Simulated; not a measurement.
The numbers below are computed, except where a source is named.
Species: Fr XV. Configuration: [Xe] 4f14 5d3 6s2 (not the ground configuration). Level of theory: scalar-relativistic Kohn-Sham, BLYP, spin-polarised, spherical densities, finite nucleus; open shells are filled with parallel spins first (spin-orbit coupling, left out, can overturn this in heavy ions); Fermi nuclear charge, rms radius 5.6951 fm (a radial shooting solver on a logarithmic mesh with Libxc functionals).

Normalised radial functions P(r) = r R(r), r in bohr:

r	5d down	6p up
0.001179	0.0000	0.0032
0.001362	0.0000	0.0041
0.001572	0.0001	0.0052
0.001802	0.0001	0.0064
0.002081	0.0001	0.0081
0.002403	0.0002	0.0102
0.002775	0.0003	0.0128
0.003205	0.0005	0.0161
0.003701	0.0007	0.0202
0.00424	0.0009	0.0249
0.004897	0.0014	0.0311
0.005656	0.0020	0.0387
0.006531	0.0030	0.0478
0.007543	0.0043	0.0589
0.008642	0.0061	0.0713
0.009981	0.0089	0.0865
0.01153	0.0128	0.1040
0.01331	0.0183	0.1237
0.01537	0.0260	0.1450
0.01761	0.0360	0.1660
0.02034	0.0504	0.1877
0.02349	0.0697	0.2068
0.02713	0.0952	0.2207
0.03133	0.1281	0.2257
0.0359	0.1668	0.2187
0.04146	0.2161	0.1949
0.04788	0.2731	0.1511
0.05529	0.3352	0.0857
0.06386	0.3971	0.0009
0.07375	0.4504	-0.0964
0.08449	0.4824	-0.1884
0.09758	0.4835	-0.2687
0.1127	0.4368	-0.3104
0.1301	0.3314	-0.2940
0.1503	0.1646	-0.2083
0.1722	-0.0400	-0.0682
0.1989	-0.2807	0.1185
0.2297	-0.5046	0.3000
0.2652	-0.6598	0.4198
0.3063	-0.6973	0.4274
0.3509	-0.5962	0.3094
0.4053	-0.3432	0.0678
0.4681	0.0263	-0.2335
0.5406	0.4473	-0.5016
0.6243	0.8376	-0.6376
0.7153	1.1067	-0.5813
0.826	1.2348	-0.3146
0.954	1.1902	0.1043
1.102	1.0059	0.5532
1.272	0.7464	0.8932
1.469	0.4824	1.0271
1.684	0.2778	0.9517
1.944	0.1313	0.7254
2.245	0.0514	0.4567
2.593	0.0162	0.2347
2.995	0.0039	0.0953
3.431	0.0008	0.0320
3.963	0.0001	0.0077
4.576	0.0000	0.0013

5d down (empty): eigenvalue -292.73 eV, 2 radial nodes at r = 0.168, 0.464 bohr, <r> = 0.913 bohr, 90 % of the charge inside 1.31 bohr. 6p up (empty): eigenvalue -196.27 eV, 4 radial nodes at r = 0.0639, 0.182, 0.419, 0.923 bohr, <r> = 1.50 bohr, 90 % of the charge inside 2.08 bohr.

Timing: the calculation behind this took 0.28 s of wall time on one thread (processor not recorded).
